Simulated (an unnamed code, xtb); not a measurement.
One start relaxed at several levels (xtb for GFN2-xTB, else the unnamed code in def2-TZVP; the unnamed code runs restricted): [Br3Ge]+ (intended: bonds Br1–Ge2, Ge2–Br3, Ge2–Br4), every atom displaced at random, sigma 0.10 A.

```xyz
4

Br     0.6112     1.4616    -1.6280
Ge     0.0441     0.0893    -0.0682
Br     1.4897    -1.5703     0.8329
Br    -2.1451     0.0195     0.8633
```
Charge +1, spin multiplicity 1.

Bonds are judged by distance (1.2 times the sum of covalent radii, 1.32 for bridging hydrogen, 1.5 where pieces are held stiffly; atoms across a flat four-ring of two O, N, S or halogen bridges, and doubly bridged s-block atoms, are not joined).

```json
[
 {"level": "GFN2-xTB", "first stationary point": "minimum", "lowering from it (kcal/mol)": "0.0", "final structure": "same bonds", "point group": "D3h", "Br–Ge bonds (Å)": "2.286", "lowest mode (cm⁻¹)": "69", "rough cost (core-s, shared machine)": "-"},
 {"level": "PBE", "first stationary point": "minimum", "lowering from it (kcal/mol)": "0.0", "final structure": "same bonds", "point group": "D3h", "Br–Ge bonds (Å)": "2.227", "lowest mode (cm⁻¹)": "89", "rough cost (core-s, shared machine)": "200"},
 {"level": "PBE0", "first stationary point": "minimum", "lowering from it (kcal/mol)": "0.0", "final structure": "same bonds", "point group": "D3h", "Br–Ge bonds (Å)": "2.203", "lowest mode (cm⁻¹)": "94", "rough cost (core-s, shared machine)": "400"}
]
```
